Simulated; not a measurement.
Sm II, configuration [Xe] 4f6 6s1 (the NIST ground configuration). Method: scalar-relativistic Kohn-Sham, BLYP, spin-polarised, spherical densities, finite nucleus; open shells are filled with parallel spins first (spin-orbit coupling, left out, can overturn this in heavy ions); Fermi nuclear charge, rms radius 5.0819 fm; computed with a radial shooting solver on a logarithmic mesh with Libxc functionals.

Normalised radial functions P(r) = r R(r), r in bohr:

```
   r/bohr * 4f up (the largest magnitude, 1.01, reaches the edge; | marks zero)
 0.001491 *
 0.002036 *
  0.00276 *
  0.00374 *
 0.005069 *
  0.00687 *
 0.009386 *
  0.01272 *
  0.01724 *
  0.02336 *
  0.03166 *
  0.04291 *
  0.05863 |*
  0.07945 | *
   0.1077 |   *
   0.1459 |        *
   0.1978 |                *
   0.2702 |                             *
   0.3662 |                                          *
   0.4963 |                                                    *
   0.6726 |                                                      *
   0.9116 |                                               *
    1.245 |                                   *
    1.688 |                       *
    2.287 |             *
      3.1 |      *
    4.201 |  *
     5.74 |*
    7.779 *
    10.54 *
```

4f up: eigenvalue -9.538 eV, 0 radial nodes, <r> = 0.989 bohr, 90 % of the charge inside 1.73 bohr.

Timing: the run behind this took 0.29 s of wall time on one thread (processor not recorded).
